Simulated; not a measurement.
Values are calculated unless marked as measured or tabulated.
Fractional charge and spin in the 7s shell of bohrium: the spin-up occupation runs from 0 to 1 and the spin-down occupation from 0 to 1; the fullest corner is Bh+, [Rn] 5f14 6d(up 2, down 2) 7s(up 1, down 1). Code: a radial shooting solver on a logarithmic mesh with Libxc functionals. Model: scalar-relativistic Kohn-Sham, SCAN, spin-polarised, spherical densities, finite nucleus; meta-GGA in the generalised Kohn-Sham scheme; Fermi nuclear charge, rms radius of each element as measured or else 0.836 A^(1/3) + 0.57 fm. Energy (eV) above the fullest corner. The planes named below are the two flat planes that join the four corners, with an edge along up + down = one added electron.

| down \ up | 0 | 0.25 | 0.5 | 0.75 | 1 |
|---|---|---|---|---|---|
| 0 | 46.404 | 38.859 | 31.759 | 25.100 | 18.912 |
| 0.25 | 38.859 | 31.876 | 25.333 | 19.219 | 13.568 |
| 0.5 | 31.759 | 25.333 | 19.337 | 13.763 | 8.638 |
| 0.75 | 25.100 | 19.219 | 13.763 | 8.718 | 4.109 |
| 1 | 18.912 | 13.568 | 8.638 | 4.109 | 0.000 |

Corners above the fullest one (they belong to Bh2+ and the next ion): (up 1, down 0) 18.912 eV, (up 0, down 1) 18.912 eV, (up 0, down 0) 46.404 eV. With half an added electron in each spin the energy lies 0.424 eV from the planes, and with half an added electron in spin up alone -0.899 eV. The planes are only a guide here: the flat-plane condition holds for ground states with one frontier orbital, while this shell lies below other occupied shells, so the corners above the fullest one are inner-hole states and not the ground states of those ions.

Timing: 15 timed runs behind this needed 0.34 to 0.39 s of wall time each (median 0.36 s), on one thread (processor not recorded).
